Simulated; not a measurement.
Reactions of CH9BSiSn, SMILES `C[B]([SiH3])[SnH3]`.

Program: an electronic-structure code. Geometries: PBE0-D4/def2-TZVP. ΔE: electronic, gas phase. CBS: MP2 limit from def2 TZ/QZ plus the TZ coupled-cluster correction, frozen cores. This one scheme is used for every species. DFT in def2-TZVPP. Elements past krypton have def2 core potentials. For Ga, Se, Sn outer-core shells are correlated without core-valence functions, which leaves a few kJ/mol of doubt a bond. Scalar relativity is left out up to krypton. Each species was taken in one conformer, which may not be the lowest.

```csv
reaction,CCSD(T)/CBS(def2) (kJ/mol)
`C[B]([SiH3])[SnH3]` + `F[CH2][GaH][SH]` → `[SiH3][CH2][GaH][SH]` + `C[B](F)[SnH3]`,-281
`C[B]([SiH3])[SnH3]` + `CSCF` → `CB(C)[SiH3]` + `FC[S][SnH3]`,?
`C[B]([SiH3])[SnH3]` + H₂Se → `[SeH][SnH3]` + `CB[SiH3]`,-76
`C[B]([SiH3])[SnH3]` + `F[Si]1(F)CS1` → `C[B](F)[SnH3]` + `F[Si]1([SiH3])CS1`,-28
`C[B]([SiH3])[SnH3]` + `N[SiH3]` → `N[SiH2][SnH3]` + `CB[SiH3]`,-19
`C[B]([SiH3])[SnH3]` + `C#CC(C)F` → `C#C[CH](F)[SnH3]` + `CB(C)[SiH3]`,?
`C[B]([SiH3])[SnH3]` + `C=N` → `N=[CH][SnH3]` + `CB[SiH3]`,32
`C[B]([SiH3])[SnH3]` + `O[SiH2][SiH3]` → `O[SiH2][SiH2][SnH3]` + `CB[SiH3]`,?
`C[B]([SiH3])[SnH3]` + SiH₄ → `CB([SiH3])[SiH3]` + `[SnH4]`,20
`C[B]([SiH3])[SnH3]` + `C[Si](C)(F)F` → `C[Si](F)(F)[SnH3]` + `CB(C)[SiH3]`,-3
```

(1) Fill in the missing values. (Best estimate.)

Largest T1 diagnostic: 0.014, for `C[B]([SiH3])[SnH3]`.

## Answers

(1) Computed: `C[B]([SiH3])[SnH3]` + `CSCF` → `CB(C)[SiH3]` + `FC[S][SnH3]`: -107.1 kJ/mol; `C[B]([SiH3])[SnH3]` + `C#CC(C)F` → `C#C[CH](F)[SnH3]` + `CB(C)[SiH3]`: -0.3 kJ/mol; `C[B]([SiH3])[SnH3]` + `O[SiH2][SiH3]` → `O[SiH2][SiH2][SnH3]` + `CB[SiH3]`: -35.9 kJ/mol.

Wall times of runs on species here (3 to 13 atoms): PBE0-D4/def2-TZVPP single point (25 runs), 0.45 to 5.5 s each on 2 to 4 threads, plus one NVIDIA H100 GPU for one of the runs; PBE0-D4/def2-TZVP vibrational analysis (18 runs), 4.5 s to 4.1 min each on 2 to 4 threads, plus one NVIDIA H100 GPU for one of the runs. They ran on various AMD EPYC, Arm Neoverse and Intel Xeon processors (where recorded). Some hosts and some GPUs were shared with other jobs. The program was a development build.
